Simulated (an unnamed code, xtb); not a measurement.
C5H6AlN: which of two structures lies lower

Structure X: `C#[C][Al]([CH3])[CH2]C#N`, a singlet. Structure Y: a singlet given by its coordinates. Both are isolated molecules in the gas phase, relaxed with B3LYP-D3(BJ)/def2-SVP; the shapes shown needn't be the lowest conformers.

X (Å):

```xyz
13

C    -1.8806    1.6547   -1.5369
C    -1.0105    1.0403   -0.9372
C     0.4784   -0.0029    1.9333
C     1.6787   -0.8956   -1.1266
C     2.9481   -0.2263   -0.9172
Al    0.3484    0.0766   -0.0041
N     3.9170    0.3737   -0.6885
H    -2.6451    2.1979   -2.0639
H     1.5303    0.0549    2.2608
H    -0.0853    0.8039    2.4280
H     0.0797   -0.9620    2.3114
H     1.7593   -1.9512   -0.8158
H     1.4025   -0.8689   -2.1926
```

Y (Å):

```xyz
13

C    -1.2970   -1.7372   -0.7624
C    -0.6980   -0.7056   -1.2858
C    -0.0598    0.3683   -1.7312
C    -0.6909    1.6446   -1.8452
C    -0.1886   -0.6585    2.2377
Al   -1.2118   -1.9486    1.1943
N    -1.1872    2.6911   -1.9382
H    -1.8441   -2.4260   -1.4223
H     0.9916    0.2959   -2.0351
H    -1.9896   -3.1788    1.8186
H     0.6312   -1.1547    2.7868
H    -0.8239   -0.1768    3.0015
H     0.2520    0.1361    1.6150
```

Close contacts (Å): C1–C2 1.30, C1–Al6 1.97, C2–C3 1.33, C3–C4 1.43, C4–N7 1.16, C5–Al6 1.95, C1–H8 1.10, C3–H9 1.10, C5–H11 1.10, C5–H12 1.10, C5–H13 1.10, Al6–H10 1.58.

**Question.** Which of the two would you expect CCSD(T)/def2-SVP + ΔMP2/def2-TZVPP electronic energies to favour?

**Answer.** Structure X; the calculation gives E(Y) − E(X) = +15.0 kcal/mol.

How the difference moves with the method:

```tsv
level	geometry	E(Y) − E(X) (kcal/mol)	departure from the last row (kcal/mol)	job, with rough time for the two
B3LYP-D3(BJ)/def2-SVP	B3LYP-D3(BJ)/def2-SVP	+7.7	−7.3	optimisation, 2.9 min
HF/def2-SVP	B3LYP-D3(BJ)/def2-SVP	+13.8	−1.3	part of the CCSD(T) run
MP2/def2-SVP	B3LYP-D3(BJ)/def2-SVP	+14.2	−0.8	part of the CCSD(T) run
CCSD(T)/def2-SVP	B3LYP-D3(BJ)/def2-SVP	+11.5	−3.5	single point
CCSD(T)/def2-SVP + ΔMP2/def2-TZVPP	B3LYP-D3(BJ)/def2-SVP	+15.0		single point, 25 s
```

The levels shown agree on the order. The largest departure from CCSD(T)/def2-SVP + ΔMP2/def2-TZVPP is that of B3LYP-D3(BJ)/def2-SVP, 7.3 kcal/mol. Levels run at GFN2-xTB geometries aren't shown. The last row adds to CCSD(T) the change of the MP2 difference between the two basis sets, here +3.5 kcal/mol, a large step that makes the value less sure.

With thermal terms from frequencies at re-optimised GFN2-xTB minima (ideal gas, soft modes damped towards free rotors, one conformer each, 298.15 K, 1 atm): on the last row, ΔE + ΔZPE = +13.6, ΔH = +13.3, ΔG = +14.3 kcal/mol.

The correlated steps freeze 11 core orbitals. Programs: unnamed code, xtb 6.7.1; the last row on 2 threads of AMD EPYC 9R45 96-Core Processor (Zen 5) on a shared host.

Wall-clock times with 13 atoms in the input: unnamed code (10 runs), 0.12 s to 2.2 min each. They ran on 2 threads of AMD EPYC 9R45 (Zen 5). The times give a sense of scale. The machines were shared, so the times are rough. The unnamed code was a development build.
